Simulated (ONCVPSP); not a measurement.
# As: ONCV pseudisation with PBE, non-relativistic reference atom.

```json
{
  "Element": "As (Z = 33)",
  "Generator": "ONCVPSP 4.0.1",
  "Type": "optimised norm-conserving Vanderbilt (ONCV)",
  "Functional": "PBE",
  "Relativity": "non-relativistic",
  "Frozen core": "[Ar] 3d10",
  "Valence charge": "5",
  "Reference configuration": "4s2 4p3",
  "Partial waves": "4s: rc 1.55 bohr, ncon 3, nbas 6, qcut 5 1/bohr, 2 projectors, debl 1.1 Ha; 4p: rc 1.90 bohr, ncon 4, nbas 7, qcut 4.1 1/bohr, 2 projectors, debl 4 Ha; d scattering state at 0.14 Ha: rc 1.55 bohr, ncon 3, nbas 6, qcut 7 1/bohr, local",
  "Local potential": "the d channel",
  "Core correction": "none"
}
```

All-electron outer shells of the reference configuration (PBE, non-relativistic, ld1.x):

```csv
shell,level (eV),outermost node (bohr),outermost maximum (bohr)
3p,-132.27,0.22,0.52
3d,-41.73,–,0.47
4s,-14.05,0.75,1.65
4p,-5.23,0.78,2.00
```

(1) Is a potential produced?

Answers

(1) No. ONCVPSP 4.0.1 stopped with "ERROR pspot: first pseudo wave function has node, program will stop": the optimised pseudo-wave of the first projector has a node, so the radial equation cannot be inverted for a potential. It happened in the s channel.

Timing: the ONCVPSP run behind this lasted 0.22 s of wall time on one thread (processor not recorded).
